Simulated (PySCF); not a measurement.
Species: W(NMe3)(CO)5, C8H9NO5W (singlet state).
SMILES: `C[N](C)(C)->[W](<-[C-]#[O+])(<-[C-]#[O+])(<-[C-]#[O+])(<-[C-]#[O+])<-[C-]#[O+]`

Computed, not measured: TDDFT CAM-B3LYP/def2-SVPD, vertical, gas phase, core orbitals frozen in the response, def2 core potentials past Kr in PySCF. Isolated species at its PBE0-D3(BJ)/def2-SVP geometry, gas phase. Spin–orbit coupling is left out.

Question: Predict the UV-vis stick spectrum at this level.

Answer: 

```json
{"state": "S1", "E (eV)": "3.03", "ν̃ (cm⁻¹)": "24420", "f": "0.013", "|μ| (D)": "1.08", "main configurations (H = HOMO, L = LUMO)": "H→L (76%), H-2→L (12%), H-2→L+1 (9%)"}
{"state": "S2", "E (eV)": "3.04", "ν̃ (cm⁻¹)": "24530", "f": "0.016", "|μ| (D)": "1.17", "main configurations (H = HOMO, L = LUMO)": "H-1→L (86%), H-2→L+2 (12%)"}
{"state": "S3", "E (eV)": "3.10", "ν̃ (cm⁻¹)": "25020", "f": "0.0025", "|μ| (D)": "0.46", "main configurations (H = HOMO, L = LUMO)": "H-2→L (81%), H→L (10%)"}
{"state": "S4", "E (eV)": "3.36", "ν̃ (cm⁻¹)": "27060", "f": "0.0000", "|μ| (D)": "0.06", "main configurations (H = HOMO, L = LUMO)": "H→L+2 (48%), H-1→L+1 (47%)"}
{"state": "S5", "E (eV)": "3.44", "ν̃ (cm⁻¹)": "27790", "f": "0.0000", "|μ| (D)": "0.04", "main configurations (H = HOMO, L = LUMO)": "H→L+1 (45%), H-1→L+2 (45%)"}
{"state": "S6", "E (eV)": "3.69", "ν̃ (cm⁻¹)": "29760", "f": "0.0000", "|μ| (D)": "0.01", "main configurations (H = HOMO, L = LUMO)": "H-1→L+1 (48%), H→L+2 (47%)"}
{"state": "S7", "E (eV)": "3.72", "ν̃ (cm⁻¹)": "29980", "f": "0.0087", "|μ| (D)": "0.79", "main configurations (H = HOMO, L = LUMO)": "H-1→L+2 (48%), H→L+1 (47%)"}
{"state": "S8", "E (eV)": "3.95", "ν̃ (cm⁻¹)": "31850", "f": "0.0010", "|μ| (D)": "0.26", "main configurations (H = HOMO, L = LUMO)": "H→L+3 (65%), H-2→L+2 (31%)"}
{"state": "S9", "E (eV)": "3.95", "ν̃ (cm⁻¹)": "31880", "f": "0.0011", "|μ| (D)": "0.27", "main configurations (H = HOMO, L = LUMO)": "H-1→L+3 (65%), H-2→L+1 (32%)"}
{"state": "S10", "E (eV)": "4.19", "ν̃ (cm⁻¹)": "33820", "f": "0.0000", "|μ| (D)": "0.01", "main configurations (H = HOMO, L = LUMO)": "H-2→L+3 (100%)"}
```

Triplets (Tamm–Dancoff): T1 2.55 eV, H→L (94%); T2 2.55 eV, H-1→L (94%); T3 2.95 eV, H-2→L (91%); T4 3.26 eV, H→L+2 (47%), H-1→L+1 (46%).

The lowest singlet comes at 410 nm (292 kJ/mol) in the visible; it is weak; its leading configuration is HOMO→LUMO (76%). The strongest level in the table is S2 at 3.04 eV (408 nm, f = 0.016). S8/S9 lie within about 0.01 eV of each other. For S1 the Löwdin share of tungsten is 49% in HOMO and at most 11% in LUMO; for S2 the Löwdin share of tungsten is 49% in HOMO-1 and at most 11% in LUMO. Of the 10 states listed, 2 reach f = 0.01 and 4 stay under 0.0005. The listed states span 1.17 eV. Weighted by f, the mean energy of these states is 3.23 eV. 3 computed singlets (S1 to S3) lie in the visible range (380 to 750 nm), the largest f among them at 408 nm, f = 0.016; light of that wavelength is violet, and its complementary colour is yellow-green; a Tamm–Dancoff triplet lies at 487 nm, without intensity as long as spin–orbit coupling is left out. Only the lowest 10 singlets were computed, as vertical energies without vibronic structure.

Run time: the TDDFT CAM-B3LYP/def2-SVPD run behind this (24 atoms in its input) took 4.8 min of wall time on 2 threads of Intel Xeon Platinum 8259CL, with a peak memory of 3.9 GiB. The host was shared, so the time is rough.
